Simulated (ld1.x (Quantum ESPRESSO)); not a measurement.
**Plane-wave convergence, TM semilocal potential for neptunium**

neptunium (Np), norm-conserving Troullier–Martins (semilocal form), made with ld1.x (Quantum ESPRESSO) 7.5 (PBE, scalar-relativistic). Core [Xe] 4f14 5d10, reference 5f4 6s2 6p6 6d2 7s1 7p0. Waves: 6s (bound): rc 2.00 bohr; 6p (bound): rc 1.95 bohr; 6d (bound): rc 2.55 bohr; 5f (bound): rc 1.00 bohr. Local part: the f channel. Core correction: Bessel-smoothed model core inside 0.80 bohr.

Occupied shells without a wave of their own: 7s. They enter only through the test configuration that unscreens the potential, and ld1.x also counts them in the model core charge.

The pseudo-atom Hamiltonian at the reference potential is diagonalised in spherical Bessel functions j_l(qr) that vanish at 20 bohr, with q² up to the cutoff. All-electron valence levels (Ry): 6s -3.6092, 7s -0.2935, 6p -1.7067, 7p -0.0757, 6d -0.1340, 5f -0.2555.

How do the lowest levels (Ry) of each channel move with the cutoff, and are there ghosts?

| cutoff (Ry) | s #1 | s #2 | p #1 | p #2 | d #1 | f #1 | f #2 | Σ f·Δε (mRy) |
| --- | --- | --- | --- | --- | --- | --- | --- | --- |
| 8 | -3.3825 | -0.3063 | -1.6226 | -0.0708 | -0.1298 | 0.0822 | 0.1911 | 2340.6 |
| 15 | -3.5650 | -0.3199 | -1.6617 | -0.0726 | -0.1336 | 0.0822 | 0.1903 | 1719.1 |
| 21 | -3.5939 | -0.3285 | -1.6948 | -0.0747 | -0.1339 | 0.0821 | 0.1896 | 1453.6 |
| 35 | -3.6040 | -0.3293 | -1.7039 | -0.0754 | -0.1339 | 0.0819 | 0.1845 | 1376.7 |
| 45 | -3.6084 | -0.3300 | -1.7059 | -0.0755 | -0.1340 | 0.0812 | 0.1503 | 1352.7 |
| 60 | -3.6088 | -0.3302 | -1.7066 | -0.0756 | -0.1340 | 0.0067 | 0.0835 | 1049.6 |
| 90 | -3.6092 | -0.3303 | -1.7067 | -0.0756 | -0.1340 | -0.1708 | 0.0827 | 337.9 |
| 110 | -3.6092 | -0.3303 | -1.7067 | -0.0756 | -0.1340 | -0.2199 | 0.0826 | 141.5 |
| 160 | -3.6092 | -0.3303 | -1.7067 | -0.0756 | -0.1340 | -0.2518 | 0.0826 | 13.9 |
| 200 | -3.6092 | -0.3303 | -1.7067 | -0.0756 | -0.1340 | -0.2549 | 0.0826 | 1.3 |
| 300 | -3.6092 | -0.3303 | -1.7067 | -0.0756 | -0.1340 | -0.2552 | 0.0826 | 0.1 |
| 400 | -3.6092 | -0.3303 | -1.7067 | -0.0756 | -0.1340 | -0.2553 | 0.0826 | 0.0 |

Result: no extra level below or beside the all-electron valence levels (s, p, d, f tested); the semilocal form is local in each channel, so this says nothing of the separable form that plane-wave codes build from it; 10 mRy is reached at 180 Ry and 1 mRy at 230 Ry.

The potential misses its own reference levels by up to 0.5 eV. ld1.x takes every shell without a wave as core, so the model core holds the 7s electrons as well and exchange and correlation see them twice. This cancels in the reference configuration, but the file is broken for other ones, and its errors say nothing about a proper core correction. 1 of 7 tests not solved or not reliable.

Timing: the run behind this needed 3 s of wall time on one thread (processor not recorded).
